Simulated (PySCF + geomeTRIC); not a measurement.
Species: CH₂B₂O, SMILES `BC1=BO1` (charge 0, multiplicity 1).

Give a relaxed geometry from r2SCAN-D4/def2-TZVP (PySCF + geomeTRIC).

Several could match; the one computed here: the end point of this relaxation (other conformers can exist; outside a Z-matrix the atoms follow the SMILES, hydrogens last).
Cartesian coordinates (Å) in one orientation:
```xyz
6

B     -0.557    -0.005     0.101
C      0.881     0.004    -0.007
B      2.331     0.205    -0.802
O      2.029    -0.180     0.560
H     -1.141    -0.991    -0.232
H     -1.115     1.021     0.345
```
